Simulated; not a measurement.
Reactions of H5OPSeSi, SMILES `OP[SiH2][SeH]`.

Gas-phase electronic energies from the program, PBE0-D4/def2-TZVP geometries. CCSD(T)/CBS is the MP2 limit (def2-TZVPP, def2-QZVPP) plus CCSD(T) − MP2 in def2-TZVPP, frozen cores. This one scheme is used for every species. DFT in def2-TZVPP. B3LYP here is the variant with VWN-RPA as its local correlation; programs differ in this. Elements past krypton have def2 core potentials. For Br, In, Se outer-core shells are correlated without core-valence functions, which leaves a few kJ/mol of doubt a bond. Scalar relativity is left out up to krypton. Each species was taken in one conformer, which may not be the lowest.

| reaction | CCSD(T)/CBS(def2) (eV) |
| --- | --- |
| `OP[SiH2][SeH]` + `FBF` → `FB(F)[SeH]` + `OP[SiH3]` | ? |
| `OP[SiH2][SeH]` + `OC(O)(F)[SiH3]` → `O[SiH2]PO` + `OC(F)([SiH3])[SeH]` | -0.10 |
| `OP[SiH2][SeH]` + `OCF` → `OC(F)[SeH]` + `OP[SiH3]` | 1.15 |
| `OP[SiH2][SeH]` + `C1=NCC1` → `[SeH]C1CC=N1` + `OP[SiH3]` | 1.06 |
| `OP[SiH2][SeH]` + `C#CC` → `C#CC[SeH]` + `OP[SiH3]` | ? |
| `OP[SiH2][SeH]` + `[InH3]` → `O[PH][InH2]` + `[SiH3][SeH]` | -0.28 |
| `OP[SiH2][SeH]` + silanol → `O[SiH2]PO` + `[SiH3][SeH]` | ? |
| `OP[SiH2][SeH]` + SiH₄ → `OP[SiH3]` + `[SiH3][SeH]` | 0.07 |
| `OP[SiH2][SeH]` + `CC[SiH2]Br` → `[SeH][SiH2]Br` + `CC[SiH2]PO` | 0.06 |
| `OP[SiH2][SeH]` + `CCC1=NC1` → `CC[SiH2]PO` + `[SeH]C1=NC1` | 0.88 |

Task: Fill in the missing values. (Best estimate.)

Result: the program gave: `OP[SiH2][SeH]` + `FBF` → `FB(F)[SeH]` + `OP[SiH3]`: +0.17 eV; `OP[SiH2][SeH]` + `C#CC` → `C#CC[SeH]` + `OP[SiH3]`: +1.26 eV; `OP[SiH2][SeH]` + silanol → `O[SiH2]PO` + `[SiH3][SeH]`: +0.01 eV.

Largest T1 diagnostic: 0.015, for `O[PH][InH2]`.

Wall times of runs on species here (4 to 14 atoms): PBE0-D4/def2-TZVPP single point (23 runs), 0.45 to 12 s each on 2 to 4 threads; PBE0-D4/def2-TZVP relaxation (23 runs), 2 s to 2 min each on 2 to 4 threads; CCSD(T)/def2-QZVPP single point (3 runs), 12 to 46 s each on 2 threads; PBE0-D4/def2-TZVP vibrational analysis (21 runs), 9 s to 5.5 min each on 2 to 4 threads. They ran on various AMD EPYC, Arm Neoverse and Intel Xeon processors (where recorded). Some hosts were shared, and the program was a development build.
